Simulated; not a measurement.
The numbers below are computed, except where a source is named.
Initial-state core-level shifts of neutral darmstadtium when its valence configuration changes from [Rn] 5f14 6d9 7s1. Level of theory: Dirac Kohn-Sham, LDA (Slater exchange, Perdew-Wang correlation), spin-unpolarised, spherical densities, finite nucleus; open shells are shared between the two j in proportion to 2j + 1; Fermi nuclear charge, rms radius 6.05 fm (estimated from 0.836 A^(1/3) + 0.57 fm) (a radial shooting solver on a logarithmic mesh with Libxc functionals). Shifts are changes of the shell-averaged eigenvalues in eV (positive: less bound); the change of the density at the nucleus, which sets a Mossbauer isomer shift, is in e/bohr^3, on a base of 2.903e+07.

| valence | 1s | 3d | 4s | 4f | density at nucleus |
|---|---|---|---|---|---|
| 5f14 6d8 7s2 | -1.442 | -1.562 | -1.542 | -1.541 | +1354 |
| 5f12 6d10 7s2 | -17.021 | -19.821 | -19.282 | -19.323 | +3083 |
| 5f14 6d9.5 7s0.5 | +0.660 | +0.717 | +0.708 | +0.708 | -632 |
| 5f14 6d8.5 7s1.5 | -0.701 | -0.760 | -0.750 | -0.750 | +661 |
| 5f14 6d8.5 7s0.5 7p1 | -2.971 | -2.968 | -2.969 | -2.968 | -494 |
| 5f14 6d7 7s1 7p2 | -7.429 | -7.566 | -7.538 | -7.536 | +455 |
| 5f14 6d9 7s0.5 7p0.5 | -1.171 | -1.138 | -1.144 | -1.144 | -568 |
| 5f13 6d10 7s1 | -7.573 | -8.873 | -8.635 | -8.657 | +796 |
| 5f14 6d9 7p1 | -2.240 | -2.176 | -2.187 | -2.187 | -1168 |

Cost: 10 timed runs behind this needed 0.22 to 0.25 s of wall time each (median 0.23 s), on one thread (processor not recorded).
